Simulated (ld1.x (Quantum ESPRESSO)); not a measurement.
Building the ultrasoft potential for Fm (LDA (PZ), scalar-relativistic).

ld1.x (Quantum ESPRESSO) 7.5 input, shortened:

```
&input
   title='Fm', zed=100., rel=1, dft='PZ', iswitch=3,
   config='[Rn] 5f11 6d1 7s2 7p0'
 /
 &inputp
   pseudotype=3, tm=.true., lloc=-1, rcloc=1.50,
   nlcc=.true., new_core_ps=.true., rcore=1.50,
   which_augfun='PSQ', rmatch_augfun=1.20
 /
6
6S  1  0   2.00   0.00  1.60  2.00  0.0
7S  2  0   2.00   0.00  1.60  2.00  0.0
6P  2  1   6.00   0.00  2.20  2.60  0.0
7P  3  1   0.00   0.00  2.20  2.60  0.0
6D  3  2   1.00   0.00  2.50  3.15  0.0
6D  3  2   0.00   3.35  2.50  3.15  0.0
 &test
   configts(1)='6s2 6p6 6d1 7s2 7p0'
 /
```

Task: Is a potential produced?

Result: No. ld1.x (Quantum ESPRESSO) 7.5 stopped with "chargeps: negative rho": the spherical valence density built from the smooth waves and the augmentation charge turned negative at some radius.

The run behind this lasted 0.17 s of wall time on one thread (processor not recorded).
